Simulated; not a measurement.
In(CNMe)H3 (C₂H₆InN). Charge 0, multiplicity 1. Geometry r2SCAN-D4/def2-SVP, basis def2-TZVP.

| run | HOMO (eV) | LUMO (eV) |
| --- | --- | --- |
| A | -8.51 | 0.41 |
| B | -6.08 | -1.97 |
| C | -7.15 | -0.74 |
| D | -5.99 | -1.79 |
| E | -8.26 | 0.39 |
| F | -9.35 | 1.36 |

In the def2 sets In takes a core potential; there is no spin–orbit coupling.

Question: The runs used BHLYP, CAM-B3LYP, LDA (SPW92), PBE, PBE0, ωB97M-V. Estimate which is which.

Answer: A CAM-B3LYP (range-separated); B LDA (SPW92) (0 % exact exchange); C PBE0 (25 % exact exchange); D PBE (0 % exact exchange); E BHLYP (50 % exact exchange); F ωB97M-V (range-separated). Exact exchange lowers occupied and raises empty levels; among semilocal functionals meta-GGAs tend to open the gap a little, and such runs are hard to tell apart. The gap grows from 4.11 eV (LDA (SPW92)) to 10.71 eV (ωB97M-V).

Timing: 6 timed runs behind this (inputs of 10 atoms) took 0.85 to 6 s of wall time each (median 2 s), on 4 threads of Arm Neoverse V2. For example: wB97M-V/def2-TZVP single point, 6 s. The hosts were shared, and the program was a development build.
